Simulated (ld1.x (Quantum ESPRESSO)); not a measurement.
# carbon: PAW pseudisation with LDA (PZ), scalar-relativistic reference atom.

The input file (ld1.x (Quantum ESPRESSO) 7.5):

```
&input
   title='C', zed=6., rel=1, dft='PZ', iswitch=3,
   config='[He] 2s1.75 2p2.25 3d-2',
   nld=3, rlderiv=3.20, eminld=-22.0, emaxld=5.0, deld=0.1
 /
 &inputp
   pseudotype=3, lpaw=.true., tm=.true., lloc=-1, rcloc=0.65,
   nlcc=.false.,
   which_augfun='GAUSS', rmatch_augfun=0.50,
   file_pseudopw='C.UPF', file_wfcaegen='ae.wfc', file_wfcncgen='nc.wfc', file_beta='beta', file_chi='chi', file_wfcusgen='us.wfc'
 /
5
1S  1  0   2.00   0.00  0.50  0.55  0.0
2S  2  0   1.75   0.00  0.50  0.55  0.0
2P  2  1   2.25   0.00  2.60  2.85  0.0
2P  2  1   0.00   2.90  2.60  2.85  0.0
3D  3  2  -2.00   0.20  2.50  2.95  0.0
 &test
   configts(1)='1s2 2s1.75 2p2.25'
 /
```

Command:

```bash
ld1.x < C.in > C.out
```

Output (shortened: banner, matrices, multipoles, cross overlaps and the repeated all-electron block are left out):

```
Program LD1 v.7.5

     !!!!!!!!!!!!!!!!!!! WARNING !!!!!!!!!!!!!!!!!!!!!!!
     Message from routine ld1_readin:
     US requires at least two energies per channel 3D
     !!!!!!!!!!!!!!!!!!!!!!!!!!!!!!!!!!!!!!!!!!!!!!!!!!!
     --------------------------- All-electron run ----------------------------

     C
     scalar relativistic calculation

     atomic number is  6.00
     dft =PZ   lsd =0 sic =0 latt =0  beta=0.20 tr2=1.0E-14
     Exchange-correlation= PZ
                           (   1   1   0   0   0   0   0)
     mesh =1073 r(mesh) = 100.30751 a.u. xmin = -7.00 dx = 0.01250
     1 Ry =  13.60569312 eV, c = 137.03599908

     n l     nl                  e(Ry)          e(Ha)          e(eV)
     1 0     1S 1( 2.00)       -19.9205        -9.9603      -271.0325
     2 0     2S 1( 1.75)        -1.0113        -0.5056       -13.7591
     2 1     2P 1( 2.25)        -0.4062        -0.2031        -5.5262

     final scf error:  2.8E-15 reached in  22 iterations

     Etot =     -74.729660 Ry,     -37.364830 Ha,   -1016.748825 eV

     Ekin =      74.317326 Ry,      37.158663 Ha,    1011.138730 eV
     Encl =    -174.804864 Ry,     -87.402432 Ha,   -2378.341332 eV
     Eh   =      35.192550 Ry,      17.596275 Ha,     478.819033 eV
     Exc  =      -9.434672 Ry,      -4.717336 Ha,    -128.365256 eV

     normalization and overlap integrals

     s(1S/1S) =  1.000000  <r> =   0.2726  <r2> =    0.1007  r(max) =   0.1752
     s(2S/2S) =  1.000000  <r> =   1.5811  <r2> =    3.0320  r(max) =   1.2162
     s(2P/2P) =  1.000000  <r> =   1.7887  <r2> =    4.1965  r(max) =   1.1862

     ------------------------ End of All-electron run ------------------------

     --------------------- Generating PAW atomic setup --------------------

      Generating local potential from pseudized AE potential:
      Matching radius rcloc =   0.6500

      Local pseudo, rcloc= 0.643 Estimated cut-off energy=    56.54 Ry

      Computing core charge for PAW:
      Integrated core pseudo-charge :   0.00
      Wfc-us  1S rcutus= 0.553  Estimated cut-off energy=   168.40 Ry
      Wfc-us  2S rcutus= 0.553  Estimated cut-off energy=   366.86 Ry
      Wfc-us  2P rcutus= 2.881  Estimated cut-off energy=     9.75 Ry
      Wfc-us  2P rcutus= 2.881  Estimated cut-off energy=    12.36 Ry
      Wfc-us  3D rcutus= 2.954  Estimated cut-off energy=    11.83 Ry

     Required augmentation: GAUSS   radius:    0.500000
     Message from routine us2paw:
     GAUSS augmentation functions are ususally harder than BESSEL; use BESSEL instead unless you have discontinuity in local potential

     Estimated PAW energy =  -74.729660 Ryd

     ------------------- End of pseudopotential generation -------------------

     Computing logarithmic derivative in   3.20435

       Warning: n=1, l=0 expected 0 nodes, found 1
       Setting wfc to zero for this iteration
       (This warning will only be printed once per wavefunction)

     Computing logarithmic derivative in   3.20435
     Computing the partial wave expansion
     R is outside the sphere for l=    0 j= 0.00
     R is outside the sphere for l=    0 j= 0.00
     R is outside the sphere for l=    1 j= 0.00
     R is outside the sphere for l=    1 j= 0.00
     R is outside the sphere for l=    2 j= 0.00

     ---------------------- Testing the pseudopotential ----------------------

     C
     scalar relativistic calculation

     atomic number is  6.00   valence charge is  6.00
     dft = SLA  PZ   NOGX NOGC   lsd =0 sic =0 latt =0  beta=0.20 tr2=1.0E-14
     mesh =1073 r(mesh) = 100.30751 xmin = -7.00 dx = 0.01250

     n l     nl             e AE (Ry)        e PS (Ry)    De AE-PS (Ry)
     1 0     1S   1( 2.00)      -19.92052      -19.91986       -0.00067
     2 0     2S   1( 1.75)       -1.01127       -1.01108       -0.00019
     2 1     2P   1( 2.25)       -0.40617       -0.40625        0.00008

     eps = 3.5E-15  iter = 11

     Etot =     -74.729660 Ry,     -37.364830 Ha,   -1016.748825 eV
     Etotps =   -74.729531 Ry,     -37.364765 Ha,   -1016.747062 eV

     Ekin =      74.322800 Ry,      37.161400 Ha,    1011.213206 eV
     Encl =    -174.811161 Ry,     -87.405581 Ha,   -2378.427012 eV
     Ehrt =      35.194110 Ry,      17.597055 Ha,     478.840256 eV
     Ecxc =      -9.435279 Ry,      -4.717640 Ha,    -128.373512 eV

     ---------------------- End of pseudopotential test ----------------------
```

Generation and configuration tests took about 1.7 s on one core of a shared server CPU.

Transferability test of the new file with ld1.x, input:

```
&input
   title='C', zed=6., rel=1, dft='PZ', iswitch=2,
   config='[He] 2s1.75 2p2.25 3d-2'
 /
 &test
   file_pseudo='C.UPF', nconf=10,
   configts(1)='1s2 2s1.75 2p2.25',
   configts(2)='1s2 2s2 2p2',
   configts(3)='1s2 2s2 2p1',
   configts(4)='1s2 2s2 2p0',
   configts(5)='1s2 2s1 2p2',
   configts(6)='1s2 2s2 2p2.3',
   configts(7)='1s2 2s0 2p0',
   configts(8)='1s1 2s2 2p2',
   configts(9)='1s2 2s1.75 2p2.25', lsdts(9)=1,
   configts(10)='1s2 2s2 2p2', lsdts(10)=1
 /
```

```bash
ld1.x < C.test.in > C.test.out
```

Pseudopotential blocks of its output, shortened (energy terms left out; the distinct warnings before each block abridged to one line each):

```
     Warning: n=1, l=0 expected 0 nodes, found 1
     ---------------------- Testing the pseudopotential ----------------------

     n l     nl             e AE (Ry)        e PS (Ry)    De AE-PS (Ry)
     1 0     1S   1( 2.00)      -19.92052      -19.91986       -0.00067
     2 0     2S   1( 1.75)       -1.01127       -1.01108       -0.00019
     2 1     2P   1( 2.25)       -0.40617       -0.40625        0.00008

     eps = 2.0E-15  iter = 11

     Etot =     -74.729660 Ry,     -37.364830 Ha,   -1016.748825 eV
     Etotps =   -74.729531 Ry,     -37.364765 Ha,   -1016.747065 eV

     ---------------------- End of pseudopotential test ----------------------

          ---------------------- Testing the pseudopotential ----------------------

     n l     nl             e AE (Ry)        e PS (Ry)    De AE-PS (Ry)
     1 0     1S   1( 2.00)      -19.90450      -19.95309        0.04859  !
     2 0     2S   1( 2.00)       -1.00281       -1.02567        0.02287  !
     2 1     2P   1( 2.00)       -0.39837       -0.38764       -0.01073  !

     eps = 2.0E-15  iter = 17

     Etot =     -74.880852 Ry,     -37.440426 Ha,   -1018.805888 eV
     Etotps =   -74.884838 Ry,     -37.442419 Ha,   -1018.860128 eV
     dEtot_ae =      -0.151191 Ry
     dEtot_ps =      -0.155307 Ry,   Delta E=       0.004116 Ry

     ---------------------- End of pseudopotential test ----------------------

          Warning: n=2, l=1 expected 0 nodes, found 1
     ---------------------- Testing the pseudopotential ----------------------

     n l     nl             e AE (Ry)        e PS (Ry)    De AE-PS (Ry)
     1 0     1S   1( 2.00)      -21.00825      -21.09283        0.08459  !
     2 0     2S   1( 2.00)       -1.88207       -1.93105        0.04897  !
     2 1     2P   1( 1.00)       -1.25846       -1.18680       -0.07166  !

     eps = 8.5E-15  iter = 20

     Etot =     -74.073263 Ry,     -37.036632 Ha,   -1007.818092 eV
     Etotps =   -74.112258 Ry,     -37.056129 Ha,   -1008.348636 eV
     dEtot_ae =       0.656397 Ry
     dEtot_ps =       0.617273 Ry,   Delta E=       0.039124 Ry

     ---------------------- End of pseudopotential test ----------------------

          ---------------------- Testing the pseudopotential ----------------------

     n l     nl             e AE (Ry)        e PS (Ry)    De AE-PS (Ry)
     1 0     1S   1( 2.00)      -22.48803      -22.56633        0.07830  !
     2 0     2S   1( 2.00)       -2.95260       -3.03309        0.08049  !
     2 1     2P   1( 0.00)       -2.34072       -2.10596       -0.23476  !

     eps = 9.8E-15  iter =  9

     Etot =     -72.290231 Ry,     -36.145115 Ha,    -983.558698 eV
     Etotps =   -72.470683 Ry,     -36.235341 Ha,    -986.013873 eV
     dEtot_ae =       2.439429 Ry
     dEtot_ps =       2.258848 Ry,   Delta E=       0.180581 Ry

     ---------------------- End of pseudopotential test ----------------------

          ---------------------- Testing the pseudopotential ----------------------

     n l     nl             e AE (Ry)        e PS (Ry)    De AE-PS (Ry)
     1 0     1S   1( 2.00)      -21.01868      -20.95991       -0.05877  !
     2 0     2S   1( 1.00)       -1.88868       -1.86394       -0.02473  !
     2 1     2P   1( 2.00)       -1.26365       -1.28504        0.02139  !

     eps = 7.4E-15  iter = 45

     Etot =     -73.448949 Ry,     -36.724474 Ha,    -999.323857 eV
     Etotps =   -73.457693 Ry,     -36.728847 Ha,    -999.442831 eV
     dEtot_ae =       1.280712 Ry
     dEtot_ps =       1.271838 Ry,   Delta E=       0.008874 Ry

     ---------------------- End of pseudopotential test ----------------------

          ---------------------- Testing the pseudopotential ----------------------

     n l     nl             e AE (Ry)        e PS (Ry)    De AE-PS (Ry)
     1 0     1S   1( 2.00)      -19.65730      -19.69582        0.03852  !
     2 0     2S   1( 2.00)       -0.78826       -0.80590        0.01763  !
     2 1     2P   1( 2.30)       -0.19408       -0.18968       -0.00440

     eps = 4.9E-15  iter = 33

     Etot =     -74.968981 Ry,     -37.484491 Ha,   -1020.004955 eV
     Etotps =   -74.970797 Ry,     -37.485398 Ha,   -1020.029656 eV
     dEtot_ae =      -0.239321 Ry
     dEtot_ps =      -0.241266 Ry,   Delta E=       0.001945 Ry

     ---------------------- End of pseudopotential test ----------------------

          ---------------------- Testing the pseudopotential ----------------------

     n l     nl             e AE (Ry)        e PS (Ry)    De AE-PS (Ry)
     1 0     1S   1( 2.00)      -26.07693      -26.05858       -0.01835  !
     2 0     2S   1( 0.00)       -5.03323       -5.07496        0.04173  !
     2 1     2P   1( 0.00)       -4.57027       -4.48449       -0.08578  !

     eps = 5.8E-18  iter =  7

     Etot =     -64.104942 Ry,     -32.052471 Ha,    -872.192164 eV
     Etotps =   -64.143868 Ry,     -32.071934 Ha,    -872.721786 eV
     dEtot_ae =      10.624719 Ry
     dEtot_ps =      10.585663 Ry,   Delta E=       0.039056 Ry

     ---------------------- End of pseudopotential test ----------------------

          Warning: n=2, l=0 expected 1 nodes, found 2
     ---------------------- Testing the pseudopotential ----------------------

     n l     nl             e AE (Ry)        e PS (Ry)    De AE-PS (Ry)
     1 0     1S   1( 1.00)      -24.48656      -26.86032        2.37376  !
     2 0     2S   1( 2.00)       -2.17788       -3.45917        1.28129  !
     2 1     2P   1( 2.00)       -1.57662       -0.63541       -0.94121  !

     eps = 5.0E-15  iter = 55

     Etot =     -52.720455 Ry,     -26.360228 Ha,    -717.298335 eV
     Etotps =   -49.193352 Ry,     -24.596676 Ha,    -669.309644 eV
     dEtot_ae =      22.009205 Ry
     dEtot_ps =      25.536179 Ry,   Delta E=      -3.526974 Ry

     ---------------------- End of pseudopotential test ----------------------

          ---------------------- Testing the pseudopotential ----------------------

     n l     nl             e AE (Ry)        e PS (Ry)    De AE-PS (Ry)
     1 0     1S   1( 1.00)      -19.89626      -19.85254       -0.04373  !
     2 0     2S   1( 1.00)       -1.07898       -1.06219       -0.01679  !
     2 1     2P   1( 2.25)       -0.46847       -0.47692        0.00845  !
     1 0     1S   2( 1.00)      -19.80900      -19.75708       -0.05192  !
     2 0     2S   2( 0.75)       -0.84054       -0.83058       -0.00995  !
     2 1     2P   2( 0.00)       -0.25347       -0.23524       -0.01824  !

     eps = 8.7E-16  iter = 17

     Etot =     -74.863816 Ry,     -37.431908 Ha,   -1018.574100 eV
     Etotps =   -74.876825 Ry,     -37.438413 Ha,   -1018.751109 eV
     dEtot_ae =      -0.134155 Ry
     dEtot_ps =      -0.147295 Ry,   Delta E=       0.013139 Ry

     ---------------------- End of pseudopotential test ----------------------

          ---------------------- Testing the pseudopotential ----------------------

     n l     nl             e AE (Ry)        e PS (Ry)    De AE-PS (Ry)
     1 0     1S   1( 1.00)      -19.89035      -19.91057        0.02021  !
     2 0     2S   1( 1.00)       -1.05977       -1.06547        0.00570  !
     2 1     2P   1( 2.00)       -0.45144       -0.44540       -0.00603  !
     1 0     1S   2( 1.00)      -19.82341      -19.84025        0.01684  !
     2 0     2S   2( 1.00)       -0.87817       -0.89764        0.01947  !
     2 1     2P   2( 0.00)       -0.28484       -0.25743       -0.02740  !

     eps = 1.3E-15  iter = 14

     Etot =     -74.963786 Ry,     -37.481893 Ha,   -1019.934274 eV
     Etotps =   -74.977707 Ry,     -37.488853 Ha,   -1020.123666 eV
     dEtot_ae =      -0.234126 Ry
     dEtot_ps =      -0.248176 Ry,   Delta E=       0.014049 Ry

     ---------------------- End of pseudopotential test ----------------------
```
